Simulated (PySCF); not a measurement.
Correlation energy of Th(2+) (thorium, charge +2)

[Rn] 5f1 7p1, one real determinant (an excited configuration). Computed with PySCF 2.14 in cc-pVDZ-X2C (9s8p6d4f1g, 100 functions), with scalar relativity by spin-free X2C-1e. Frozen: [Xe] 4f14 5d10; 10 electrons correlated.

MP2 pair energies summed by pair of shells (mhartree):

| pair | energy | share (%) |
| --- | --- | --- |
| 6p-6p | -101.59 | 55.7 |
| 5f-6p | -29.38 | 16.1 |
| 6s-6p | -26.77 | 14.7 |
| 6p-7p | -14.52 | 8.0 |
| 6s-6s | -4.55 | 2.5 |
| 5f-6s | -3.66 | 2.0 |
| 5f-7p | -1.28 | 0.7 |
| 6s-7p | -0.63 | 0.3 |

Total MP2 correlation energy: -182.39 mhartree.

Same-spin part -49.31 and opposite-spin part -133.08 mhartree; SCS-MP2 scales them by 1/3 and 6/5 to -176.13 mhartree.

The reference is one real determinant that mixes LS terms of this configuration.
